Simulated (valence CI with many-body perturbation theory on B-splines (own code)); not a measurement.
Cn⁶⁺: magnetic and hyperfine properties of the levels

Computed by relativistic CI+MBPT: six valence electrons over a frozen Dirac-Fock core [Rn] 5f14, a basis of 7 s, 7 p, 8 d, 6 f, 4 g, 1 h functions for each j, with the one-electron correlation potential Σ1, the two-electron term Σ2, the three-electron term Σ3, Breit, model QED; selected CI, second order for the rest, scaled by the run's own slope (own B-spline code, finite nucleus).

No measured levels were compared; by estimate terms of the open shell hold to 2 to 4 % of their energy, and close levels can change places; different configurations can be misplaced against each other by 1,000 to 8,000 cm⁻¹. Among the levels kept, up to 1100 cm⁻¹ of a level comes from second order outside the variational space, and about a tenth of that is noise between levels of different J, which matters for small intervals. Only levels of the ground parity were solved; by the run's estimate the other parity begins above the list, which can be wrong where configurations are misplaced. The start configuration was taken from a lighter ion of the sequence.

A/g_I is the dipole constant over the nuclear g factor μ/I (μ in nuclear magnetons, uniformly magnetised nucleus), B/Q the quadrupole constant per barn. Both hold the static response of the core; the bare values leave it out. Large factors of s and p1/2 electrons are usually good to 5 to 10 %; those of open d and f shells near neutrality can be off by tens of per cent, and small factors of p3/2, d and f electrons come from cancelling terms and can be off by a factor of two or in sign, in half-filled shells by more. B is blank for J = 1/2, where it vanishes, and for nearly pure S terms. Energies count from the lowest level. Levels with J = 0 are left out.

Levels are named by their leading jj configuration (3d3/2^4 stands for four electrons in 3d with j = 3/2), which in mixed levels can hold well under half, so a name can repeat and another be missing. Letters in brackets count levels of one name in rising energy.

```
                    Level  E (eV)      g  A/g_I (MHz)  A/g_I bare  B/Q (MHz/b)  B/Q bare
    (6d3/2^4 6d5/2^2) J=4  0.0000  1.307        -1980        1520         3030      2320
    (6d3/2^4 6d5/2^2) J=2  0.6990  1.320        -2910         679        -1250      -920
(6d3/2^3 6d5/2^3) J=3 [a]   3.018  1.414        -1000        2410         -273      -224
(6d3/2^3 6d5/2^3) J=1 [a]   3.470  1.323        -4520        -559         -909      -483
(6d3/2^3 6d5/2^3) J=4 [a]   3.545  1.159          276        1740         3330      2860
    (6d3/2^3 6d5/2^3) J=5   4.486  1.136          175        2100         2120      1920
(6d3/2^3 6d5/2^3) J=3 [b]   4.703  1.170        11900       13200         1280       681
    (6d3/2^3 6d5/2^3) J=6   4.716  1.118         57.2        2200        -3390     -3170
(6d3/2^3 6d5/2^3) J=2 [a]   4.990  0.916          424         848        -1750     -1170
   (6d3/2^4 6d5/2 7s) J=3   5.556  1.557        27500       29600          954       380
(6d3/2^3 6d5/2^3) J=2 [b]   5.691  1.159        -9230       -5790         3250      2510
(6d3/2^3 6d5/2^3) J=1 [b]   6.002  1.042         2170        1800         2180      1580
(6d3/2^3 6d5/2^3) J=4 [b]   6.437  1.049         1280        2940        -2700     -2250
(6d3/2^3 6d5/2^3) J=3 [c]   6.598  1.133          511        3000        -3400     -2430
(6d3/2^2 6d5/2^4) J=2 [a]   7.029  1.378        -5400       -2150         -394      -163
   (6d3/2^4 6d5/2 7s) J=2   7.681  1.143       -22700      -19000         2190      1860
(6d3/2^2 6d5/2^4) J=4 [a]   7.981  1.097         1910        3260          866       957
(6d3/2^2 6d5/2^4) J=3 [a]   8.059  1.175         3930        5100         -939      -586
    (6d3/2^2 6d5/2^4) J=5   8.453  1.097         27.8        2050        -2530     -1920
 (6d3/2^3 6d5/2^2 7s) J=3   8.498  1.367        34200       32700         1850      1610
(6d3/2^2 6d5/2^4) J=3 [b]   8.598  0.974         3990        4720          202      77.9
    (6d3/2^2 6d5/2^4) J=1   9.048  1.139        -1510        1350         -861      -553
    (6d3/2^2 6d5/2^4) J=6   9.093  1.052         1770        3240        -3380     -2570
(6d3/2^2 6d5/2^4) J=4 [b]   9.216  1.067         3350        5090         -683      -988
(6d3/2^2 6d5/2^4) J=2 [b]   9.442  1.112       -12800       -9670        -1060     -1160
```

Cost: the run behind this took 37 min on one thread of Intel Xeon at 2.3 GHz. The host was shared, so the time is rough.
